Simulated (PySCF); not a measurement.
Electron correlation in Hs⁹⁶⁺ (hassium, charge +96)

[Ne] 3s2, closed-shell 1S. Computed with PySCF 2.14 in an even-tempered Gaussian basis (16 s from 42 bohr⁻², ratio 2.5; 10 p from 55 bohr⁻², ratio 2.5; 4 d from 200 bohr⁻², ratio 2.7; 4 f from 290 bohr⁻², ratio 2.7), with no relativity, point nucleus. Frozen: 1s2; 10 electrons correlated; the 17 highest virtual orbitals of each spin left out.

| level | correlation energy (mhartree) |
| --- | --- |
| CCSD | -723.48 |
| (T) | -1.76 |
| CCSD(T) | -725.24 |

Diagnostics: T1 = 0.00011, D1 = 0.0003, largest double amplitude 0.086.

Q: Is a single reference adequate?

A: Mostly. T1 lies below 0.03, but a double amplitude of this size points to a near-degeneracy that CCSD handles and MP2 describes poorly.

At this charge a non-relativistic calculation is a model, useful for the Z dependence of the correlation energy.
